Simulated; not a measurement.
The iron ion Fe2+, configuration [Ar] 3d6. Calculated with a radial shooting solver on a logarithmic mesh with Libxc functionals: scalar-relativistic Kohn-Sham, PBE, spin-polarised, spherical densities, finite nucleus; open shells are filled with parallel spins first; Fermi nuclear charge, rms radius 3.7377 fm.

Radial electron density D(r) = 4 pi r^2 rho(r):

r (bohr),D(r) (e/bohr),spin D(r)
0.007423,6.008,-0.000449
0.00837,7.239,-0.000541
0.009513,8.771,-0.000655
0.01073,10.42,-0.000778
0.01209,12.29,-0.000916
0.01374,14.51,-0.00108
0.0155,16.77,-0.00125
0.01747,19.17,-0.00143
0.0197,21.64,-0.00161
0.02239,24.24,-0.00181
0.02525,26.52,-0.00199
0.02846,28.50,-0.00216
0.03235,30.14,-0.00232
0.03648,31.09,-0.00245
0.04113,31.37,-0.00256
0.04637,30.95,-0.00264
0.0527,29.82,-0.00266
0.05942,28.30,-0.00255
0.067,26.65,-0.00214
0.07614,25.15,-0.000943
0.08585,24.41,0.00165
0.0968,24.61,0.00698
0.1091,25.87,0.0172
0.124,28.22,0.0373
0.1399,30.90,0.0699
0.1577,33.34,0.123
0.1792,34.82,0.212
0.2021,34.50,0.336
0.2278,32.26,0.512
0.2569,28.35,0.748
0.292,23.18,1.07
0.3292,18.48,1.45
0.3712,14.95,1.88
0.4218,13.14,2.37
0.4756,13.27,2.84
0.5363,14.53,3.24
0.6046,15.98,3.53
0.6872,16.75,3.67
0.7748,16.23,3.61
0.8736,14.51,3.39
0.9929,11.81,3.00
1.119,9.011,2.54
1.262,6.426,2.05
1.423,4.318,1.58
1.617,2.671,1.12
1.824,1.628,0.761
2.056,0.9537,0.485
2.337,0.5139,0.276
2.635,0.2721,0.148
2.971,0.1339,0.0721
3.35,0.05993,0.0311
3.807,0.02228,0.0108
4.293,0.007596,0.00335

D(r) has 3 maxima, at r = 0.0405, 0.187, 0.693 bohr, and minima at 0.0894, 0.443 bohr, inside which lie 2.12, 10.68 electrons.

Timing: the run behind this needed 0.11 s on one thread (processor not recorded).
